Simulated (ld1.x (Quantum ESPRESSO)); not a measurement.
**Plane-wave convergence, TM potential for scandium (Sc)**

Sc (Z = 21), norm-conserving Troullier–Martins (Kleinman–Bylander form), made with ld1.x (Quantum ESPRESSO) 7.5 (PBE, scalar-relativistic). Core [Ne] 3s2, reference 3p6 3d0 4s0 4p0 (charge +3). Waves: 4s (bound, empty): rc 2.05 bohr; 3p (bound): rc 1.45 bohr; 3d (bound, empty): rc 1.10 bohr. Local part: all-electron potential smoothed inside 1.90 bohr (lloc = -1). Core correction: Bessel-smoothed model core inside 1.15 bohr.

The pseudo-atom Hamiltonian at the reference potential is diagonalised in spherical Bessel functions j_l(qr) that vanish at 20 bohr, with q² up to the cutoff. All-electron valence levels (Ry): 4s -1.8320, 3p -4.7482, 4p -1.4494, 3d -2.3741.

Problem. How do the lowest levels (Ry) of each channel move with the cutoff, and are there ghosts?

Solution.

| cutoff (Ry) | s #1 | s #2 | p #1 | p #2 | p #3 | d #1 | f #1 | f #2 | Σ f·Δε (mRy) |
| --- | --- | --- | --- | --- | --- | --- | --- | --- | --- |
| 8 | -1.9884 | -1.2866 | -3.7363 | -1.2206 | -0.6232 | -1.4271 | -0.6168 | -0.3874 | 6071.6 |
| 15 | -2.9126 | -1.8160 | -4.5151 | -1.3900 | -0.6795 | -1.5785 | -0.6196 | -0.3894 | 1399.0 |
| 25 | -3.1692 | -1.8296 | -4.7286 | -1.4389 | -0.6955 | -1.7369 | -0.6200 | -0.3897 | 118.1 |
| 45 | -3.1719 | -1.8314 | -4.7477 | -1.4441 | -0.6973 | -2.0186 | -0.6201 | -0.3897 | 3.7 |
| 60 | -3.1734 | -1.8318 | -4.7480 | -1.4442 | -0.6973 | -2.1933 | -0.6201 | -0.3897 | 1.6 |
| 90 | -3.1738 | -1.8320 | -4.7483 | -1.4442 | -0.6973 | -2.3428 | -0.6201 | -0.3897 | 0.0 |
| 400 | -3.1740 | -1.8321 | -4.7483 | -1.4442 | -0.6973 | -2.3742 | -0.6201 | -0.3897 | 0.0 |

Result: ghost state, extra bound levels that the all-electron valence spectrum of the same l lacks: s at -43.2 eV (a true bound ghost makes a file unfit for plane-wave use); 10 mRy is reached at 35 Ry and 1 mRy at 70 Ry.

The cutoffs count occupied waves only; the empty 3d level needs 110 Ry at the loose tolerance. 2 of 7 tests not solved or not reliable.

Timing: the run behind this took 3.1 s (wall time) on one thread (processor not recorded).
